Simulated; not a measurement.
[Al(SCN)(H2O)5]2+ (CH10AlNO5S²⁺). Total charge 2; singlet. Geometry PBE-D4/def2-SVP.

Cartesian coordinates in Å:
```
Al 0.074 -0.061 -0.176
C -2.067 1.800 -0.217
N -2.504 1.993 0.864
O 1.268 -1.202 0.892
O 0.960 1.525 0.582
O -0.661 -1.672 -1.033
O 1.571 -0.149 -1.487
O -1.081 -0.177 1.377
S -1.223 1.291 -1.586
H 2.166 -1.497 0.626
H 1.131 -1.435 1.835
H 0.645 2.416 0.304
H 1.383 1.625 1.463
H -1.441 -1.556 -1.624
H -0.529 -2.631 -0.871
H 2.159 0.626 -1.630
H 1.506 -0.617 -2.349
H -1.663 -0.938 1.585
H -1.694 0.661 1.445
```

Another isomer (singlet) lies 0.99 eV lower at PBE0-D4/def2-TZVP; other spin states weren't run for this one.

(1) Estimate the orbital energies around the gap (eV) with LDA (SPW92)/def2-TZVP, PBE-D4/def2-SVP, PBE-D4/def2-TZVP, PBE0-D4/def2-TZVP, ωB97X-V/def2-TZVP.

Answers

(1) 
```json
{"orbital": "HOMO−9", "LDA (SPW92)/def2-TZVP": "-18.55", "PBE-D4/def2-SVP": "-18.28", "PBE-D4/def2-TZVP": "-18.38", "PBE0-D4/def2-TZVP": "-20.31", "ωB97X-V/def2-TZVP": "-23.01"}
{"orbital": "HOMO−8", "LDA (SPW92)/def2-TZVP": "-18.33", "PBE-D4/def2-SVP": "-18.05", "PBE-D4/def2-TZVP": "-18.19", "PBE0-D4/def2-TZVP": "-20.11", "ωB97X-V/def2-TZVP": "-22.76"}
{"orbital": "HOMO−7", "LDA (SPW92)/def2-TZVP": "-18.22", "PBE-D4/def2-SVP": "-17.94", "PBE-D4/def2-TZVP": "-18.07", "PBE0-D4/def2-TZVP": "-19.97", "ωB97X-V/def2-TZVP": "-22.59"}
{"orbital": "HOMO−6", "LDA (SPW92)/def2-TZVP": "-18.15", "PBE-D4/def2-SVP": "-17.90", "PBE-D4/def2-TZVP": "-17.99", "PBE0-D4/def2-TZVP": "-19.89", "ωB97X-V/def2-TZVP": "-22.53"}
{"orbital": "HOMO−5", "LDA (SPW92)/def2-TZVP": "-17.80", "PBE-D4/def2-SVP": "-17.56", "PBE-D4/def2-TZVP": "-17.63", "PBE0-D4/def2-TZVP": "-19.49", "ωB97X-V/def2-TZVP": "-22.12"}
{"orbital": "HOMO−4", "LDA (SPW92)/def2-TZVP": "-16.93", "PBE-D4/def2-SVP": "-16.70", "PBE-D4/def2-TZVP": "-16.74", "PBE0-D4/def2-TZVP": "-18.25", "ωB97X-V/def2-TZVP": "-20.82"}
{"orbital": "HOMO−3", "LDA (SPW92)/def2-TZVP": "-16.70", "PBE-D4/def2-SVP": "-16.47", "PBE-D4/def2-TZVP": "-16.51", "PBE0-D4/def2-TZVP": "-18.04", "ωB97X-V/def2-TZVP": "-20.60"}
{"orbital": "HOMO−2", "LDA (SPW92)/def2-TZVP": "-16.23", "PBE-D4/def2-SVP": "-15.97", "PBE-D4/def2-TZVP": "-16.12", "PBE0-D4/def2-TZVP": "-17.88", "ωB97X-V/def2-TZVP": "-20.45"}
{"orbital": "HOMO−1", "LDA (SPW92)/def2-TZVP": "-14.92", "PBE-D4/def2-SVP": "-14.68", "PBE-D4/def2-TZVP": "-14.75", "PBE0-D4/def2-TZVP": "-15.95", "ωB97X-V/def2-TZVP": "-18.20"}
{"orbital": "HOMO", "LDA (SPW92)/def2-TZVP": "-14.11", "PBE-D4/def2-SVP": "-13.85", "PBE-D4/def2-TZVP": "-13.94", "PBE0-D4/def2-TZVP": "-15.09", "ωB97X-V/def2-TZVP": "-17.33"}
{"orbital": "LUMO", "LDA (SPW92)/def2-TZVP": "-10.05", "PBE-D4/def2-SVP": "-9.61", "PBE-D4/def2-TZVP": "-9.90", "PBE0-D4/def2-TZVP": "-8.93", "ωB97X-V/def2-TZVP": "-6.89"}
{"orbital": "LUMO+1", "LDA (SPW92)/def2-TZVP": "-9.06", "PBE-D4/def2-SVP": "-8.60", "PBE-D4/def2-TZVP": "-8.86", "PBE0-D4/def2-TZVP": "-7.83", "ωB97X-V/def2-TZVP": "-5.67"}
{"orbital": "LUMO+2", "LDA (SPW92)/def2-TZVP": "-8.72", "PBE-D4/def2-SVP": "-8.26", "PBE-D4/def2-TZVP": "-8.57", "PBE0-D4/def2-TZVP": "-7.58", "ωB97X-V/def2-TZVP": "-5.53"}
{"orbital": "LUMO+3", "LDA (SPW92)/def2-TZVP": "-8.56", "PBE-D4/def2-SVP": "-8.08", "PBE-D4/def2-TZVP": "-8.40", "PBE0-D4/def2-TZVP": "-7.39", "ωB97X-V/def2-TZVP": "-5.27"}
{"orbital": "LUMO+4", "LDA (SPW92)/def2-TZVP": "-8.31", "PBE-D4/def2-SVP": "-7.86", "PBE-D4/def2-TZVP": "-8.19", "PBE0-D4/def2-TZVP": "-7.17", "ωB97X-V/def2-TZVP": "-5.11"}
{"orbital": "LUMO+5", "LDA (SPW92)/def2-TZVP": "-8.07", "PBE-D4/def2-SVP": "-7.51", "PBE-D4/def2-TZVP": "-7.84", "PBE0-D4/def2-TZVP": "-6.76", "ωB97X-V/def2-TZVP": "-4.52"}
```

Cost: 5 timed runs behind this (inputs of 19 atoms) needed 2.3 to 19 s of wall time each (median 5.5 s), on 4 threads of Arm Neoverse V2. Among them: PBE-D4/def2-SVP single point, 2.3 s; PBE-D4/def2-TZVP single point, 5.5 s; PBE0-D4/def2-TZVP single point, 11 s; wB97X-V/def2-TZVP single point, 19 s. Launch command: `dft run in.yaml --threads 4 --pin off --events-out ev --progress --plain --max-ram 8704MiB`. The times give a sense of scale, and aren't a controlled comparison. The hosts were shared, and the program was a development build.
